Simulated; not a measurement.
The curium ion Cm50+, configuration [Kr] 4d10 (the NIST ground configuration). Calculated with a radial shooting solver on a logarithmic mesh with Libxc functionals: non-relativistic Kohn-Sham, LB94 model potential, spin-polarised, spherical densities, point nucleus; relativity is left out, which matters for an element this heavy.

Unscreened Slater integrals over Kohn-Sham orbitals (cm^-1). They are taken over the spin-up orbitals.

integral     value
F0(4d,4d)   647790
F2(4d,4d)   330730
F4(4d,4d)   225470
F0(4d,4p)   632790
F2(4d,4p)   323620
G1(4d,4p)   390170
G3(4d,4p)   253140
F0(4d,4s)   627620
G2(4d,4s)   295840
F0(4d,3d)   828030
F2(4d,3d)   247830
F4(4d,3d)   124820
G0(4d,3d)    75961
G2(4d,3d)    98550
G4(4d,3d)    78392
F0(4p,4p)   621190
F2(4p,4p)   324800
F0(4p,4s)   616460
G1(4p,4s)   414540
F0(4p,3d)   790970
F2(4p,3d)   221350
G1(4p,3d)    70376
G3(4p,3d)    71080
F0(4s,4s)   612310
F0(4s,3d)   777140
G2(4s,3d)    66101
F0(3d,3d)  1503300
F2(3d,3d)   776300
F4(3d,3d)   501920

Time and hardware: the calculation behind this took 0.19 s of wall time on one thread (processor not recorded).
